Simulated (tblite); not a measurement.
Compound: C7H11BrO2.
Numbering: `[CH3:1][O:2][C@@H:3]1[CH2:4][C@H:5]([C:6](=[O:7])[Br:8])[C@H:9]1[CH3:10]` (hydrogens: H11, H12, H13 on C1; H14 on C3; H15, H16 on C4; H17 on C5; H18 on C9; H19, H20, H21 on C10)

Computed with GFN2-xTB (tblite), gas phase: L-BFGS steps from a force-field or distance-geometry start until the largest atomic force falls under 0.01 eV/Å.

Step 32: E = -892.3363 eV
```
atom  x, y, z in Å  |  force x, y, z in eV/Å
C1      2.9490   -0.7260    0.3601    0.099   0.018   0.013
O2      1.7586   -0.2931    0.9714    0.037  -0.056  -0.017
C3      0.7436    0.0563    0.0766    0.091   0.050  -0.016
C4      0.1489    1.4746    0.1999   -0.111   0.006   0.016
C5     -1.2135    0.8385   -0.1099   -0.097  -0.001  -0.005
C6     -2.4421    1.3873    0.4846   -0.048   0.055   0.191
O7     -3.3446    0.8668    1.0337    0.030   0.117   0.018
Br8    -2.4784    3.3619    0.1870   -0.124  -0.037   0.066
C9     -0.6589   -0.5200    0.3638   -0.048  -0.078  -0.114
C10    -1.1129   -1.7600   -0.3885   -0.097  -0.128  -0.096
H11     3.6231   -1.0092    1.1654   -0.014  -0.036   0.023
H12     2.7773   -1.5914   -0.2950    0.019   0.073   0.080
H13     3.4146    0.0792   -0.2210   -0.021  -0.023  -0.027
H14     1.0313   -0.1562   -0.9555    0.080  -0.017  -0.080
H15     0.4840    2.2791   -0.4501    0.113  -0.124  -0.014
H16     0.2105    1.7803    1.2427   -0.025   0.130  -0.037
H17    -1.4084    0.8186   -1.1884    0.160   0.024  -0.062
H18    -0.7762   -0.6358    1.4428   -0.060   0.023  -0.072
H19    -0.3368   -2.1465   -1.0460    0.075   0.048   0.065
H20    -1.9745   -1.5365   -1.0120   -0.087   0.038   0.001
H21    -1.4035   -2.5510    0.2925    0.027  -0.083   0.068
```

Step 33: E = -892.3442 eV
```
atom  x, y, z in Å  |  force x, y, z in eV/Å
C1      2.9478   -0.7208    0.3760    0.104   0.012   0.010
O2      1.7560   -0.2830    0.9807   -0.001  -0.030  -0.092
C3      0.7453    0.0548    0.0739    0.022   0.029  -0.042
C4      0.1421    1.4716    0.1806   -0.025   0.009   0.033
C5     -1.2210    0.8304   -0.1178   -0.023   0.073  -0.002
C6     -2.4352    1.3911    0.5007    0.003  -0.104   0.221
O7     -3.3182    0.8697    1.0817    0.016   0.178  -0.012
Br8    -2.4634    3.3565    0.2027   -0.155   0.010   0.061
C9     -0.6579   -0.5263    0.3560   -0.096   0.022  -0.106
C10    -1.1141   -1.7614   -0.4013   -0.082  -0.075  -0.071
H11     3.6188   -1.0057    1.1829   -0.015  -0.042   0.039
H12     2.7736   -1.5856   -0.2789    0.032   0.063   0.078
H13     3.4203    0.0809   -0.2044   -0.029  -0.015  -0.029
H14     1.0397   -0.1644   -0.9567    0.081  -0.015  -0.018
H15     0.4786    2.2677   -0.4807    0.086  -0.140   0.012
H16     0.2081    1.7899    1.2198   -0.034   0.134  -0.049
H17    -1.4257    0.8178   -1.1947    0.146  -0.010  -0.044
H18    -0.7835   -0.6419    1.4348   -0.038   0.017  -0.091
H19    -0.3418   -2.1407   -1.0648    0.098   0.017   0.032
H20    -1.9796   -1.5313   -1.0159   -0.099   0.017  -0.011
H21    -1.3987   -2.5523    0.2796    0.009  -0.150   0.079
```

Step 34: E = -892.3527 eV
```
atom  x, y, z in Å  |  force x, y, z in eV/Å
C1      2.9489   -0.7156    0.3918    0.068   0.010   0.010
O2      1.7539   -0.2742    0.9880   -0.049   0.006  -0.140
C3      0.7470    0.0539    0.0704   -0.061  -0.020  -0.059
C4      0.1346    1.4685    0.1627    0.079   0.001   0.042
C5     -1.2296    0.8236   -0.1250    0.065   0.120  -0.005
C6     -2.4278    1.3946    0.5200    0.040  -0.223   0.184
O7     -3.2941    0.8753    1.1287    0.008   0.196  -0.016
Br8    -2.4522    3.3514    0.2192   -0.169   0.064   0.056
C9     -0.6587   -0.5326    0.3463   -0.113   0.109  -0.075
C10    -1.1171   -1.7649   -0.4148   -0.045  -0.005  -0.017
H11     3.6151   -1.0033    1.2011   -0.013  -0.035   0.054
H12     2.7715   -1.5790   -0.2617    0.047   0.021   0.051
H13     3.4263    0.0821   -0.1890   -0.021   0.004  -0.027
H14     1.0498   -0.1720   -0.9586    0.066   0.000   0.049
H15     0.4752    2.2530   -0.5111    0.051  -0.130   0.026
H16     0.2053    1.8030    1.1967   -0.038   0.122  -0.055
H17    -1.4400    0.8184   -1.2012    0.107  -0.030  -0.004
H18    -0.7919   -0.6478    1.4249   -0.012   0.007  -0.109
H19    -0.3448   -2.1348   -1.0824    0.084  -0.014   0.001
H20    -1.9869   -1.5263   -1.0200   -0.089  -0.030  -0.018
H21    -1.3935   -2.5562    0.2682   -0.003  -0.173   0.050
```

Step 35: E = -892.3620 eV
```
atom  x, y, z in Å  |  force x, y, z in eV/Å
C1      2.9522   -0.7101    0.4090   -0.002   0.009   0.009
O2      1.7514   -0.2651    0.9928   -0.090   0.034  -0.138
C3      0.7477    0.0528    0.0655   -0.119  -0.072  -0.058
C4      0.1276    1.4654    0.1445    0.163  -0.009   0.030
C5     -1.2386    0.8185   -0.1314    0.125   0.121   0.000
C6     -2.4191    1.3958    0.5443    0.040  -0.255   0.105
O7     -3.2715    0.8850    1.1795    0.036   0.166  -0.018
Br8    -2.4438    3.3476    0.2374   -0.167   0.108   0.051
C9     -0.6617   -0.5382    0.3342   -0.085   0.143  -0.034
C10    -1.1215   -1.7697   -0.4297    0.002   0.060   0.039
H11     3.6111   -1.0019    1.2225   -0.019  -0.010   0.059
H12     2.7722   -1.5721   -0.2422    0.063  -0.040   0.007
H13     3.4341    0.0828   -0.1732   -0.002   0.026  -0.016
H14     1.0620   -0.1796   -0.9604    0.035   0.018   0.091
H15     0.4723    2.2342   -0.5445    0.023  -0.091   0.023
H16     0.2029    1.8212    1.1707   -0.031   0.096  -0.045
H17    -1.4544    0.8195   -1.2069    0.052  -0.032   0.044
H18    -0.8011   -0.6549    1.4119    0.010   0.001  -0.102
H19    -0.3466   -2.1284   -1.1011    0.027  -0.032  -0.012
H20    -1.9965   -1.5218   -1.0249   -0.056  -0.099  -0.015
H21    -1.3875   -2.5641    0.2562   -0.006  -0.142  -0.018
```

Problem. Estimate the geometry and energy of step 36. (The exact step hangs on the optimiser's Hessian estimate; all steps are aligned on step 35, rigid shifts and turns removed.)

Solution. E = -892.3702 eV, largest force 0.196 eV/Å
```
atom  x, y, z in Å  |  force x, y, z in eV/Å
C1      2.9563   -0.7055    0.4237   -0.071   0.006   0.002
O2      1.7485   -0.2573    0.9936   -0.093   0.031  -0.079
C3      0.7465    0.0508    0.0601   -0.114  -0.087  -0.038
C4      0.1241    1.4626    0.1299    0.171  -0.009   0.007
C5     -1.2450    0.8168   -0.1344    0.128   0.076   0.007
C6     -2.4110    1.3940    0.5672    0.029  -0.160   0.005
O7     -3.2554    0.8968    1.2221    0.063   0.078  -0.004
Br8    -2.4402    3.3470    0.2528   -0.148   0.121   0.045
C9     -0.6662   -0.5413    0.3229   -0.024   0.104   0.004
C10    -1.1257   -1.7739   -0.4424    0.035   0.087   0.064
H11     3.6074   -1.0013    1.2431   -0.042   0.030   0.044
H12     2.7764   -1.5674   -0.2250    0.072  -0.087  -0.029
H13     3.4428    0.0831   -0.1599    0.012   0.035   0.006
H14     1.0726   -0.1853   -0.9612    0.000   0.023   0.078
H15     0.4693    2.2156   -0.5740    0.018  -0.035   0.004
H16     0.2018    1.8405    1.1475   -0.006   0.062  -0.025
H17    -1.4674    0.8211   -1.2086    0.004  -0.016   0.071
H18    -0.8084   -0.6620    1.3988    0.021   0.000  -0.059
H19    -0.3475   -2.1232   -1.1172   -0.042  -0.032  -0.007
H20    -2.0058   -1.5202   -1.0296   -0.015  -0.158  -0.007
H21    -1.3820   -2.5741    0.2447    0.002  -0.069  -0.088
```

The energy changes by -0.0082 eV. The first-order estimate −F·Δx gives -0.0116 eV and the mean of the old and new forces, exact on a quadratic surface, -0.0082 eV. The step makes an angle of 78° with the force vector and moves no atom by more than 0.047 Å.
